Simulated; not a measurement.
Reaction (ligand exchange at a Zn–Br bond): `C[N](C)[Zn][Br]` + silanol → `C[N](C)[Zn][O][SiH3]` + HBr

Program: an electronic-structure code. Geometries: PBE0-D4/def2-TZVP. ΔE: electronic, gas phase. CCSD(T)/CBS adds triple-zeta CCSD(T) − MP2 to the extrapolated MP2 energy (def2 sets, frozen cores). DFT in def2-TZVPP. HSE06 is defined as in plane-wave codes. For Br outer-core shells are correlated without core-valence functions, which leaves a few kJ/mol of doubt a bond. Scalar relativity is left out up to krypton. One conformer a species, not always the lowest.

CCSD(T)/CBS gives +0.93 eV.

**Question.** Another level gave +0.88 eV. Which?
A. HF/def2-TZVPP
B. HSE06-D4/def2-TZVPP
C. BLYP-D4/def2-TZVPP
D. CCSD/def2-TZVPP

**Answer.** D. CCSD/def2-TZVPP 0.88, HSE06-D4 0.99, BLYP-D4 0.82, HF/def2-TZVPP 1.11 eV.

Largest T1 diagnostic among the species: 0.015.

Leaving LDA and LC-ωPBE aside and taking each functional with its dispersion term where it has one, the values, not all of them listed here, spread over 0.17 eV, from BLYP-D4 to r2SCAN0-D4. LDA lies −0.05 eV from PBE without D4. From BLYP to BHLYP (50 % exact exchange), in def2-TZVPP and without D4, ΔE moves by +0.14 eV. At CCSD(T), def2-SVP lies −0.18 eV from the extrapolated value and def2-TZVPP −0.08 eV.

Wall-clock times of runs on species here (2 to 15 atoms): CCSD(T)/def2-SVP single point (2 runs), 0.4 to 0.45 s each on 2 threads; PBE0-D4/def2-TZVP vibrational analysis (4 runs), 3.5 s to 6.3 min each on 2 threads, plus one NVIDIA H100 GPU for 2 of the runs. The processor was AMD EPYC 7R13 (where recorded). Some hosts and some GPUs were shared, so the times are rough. The program was a development build.
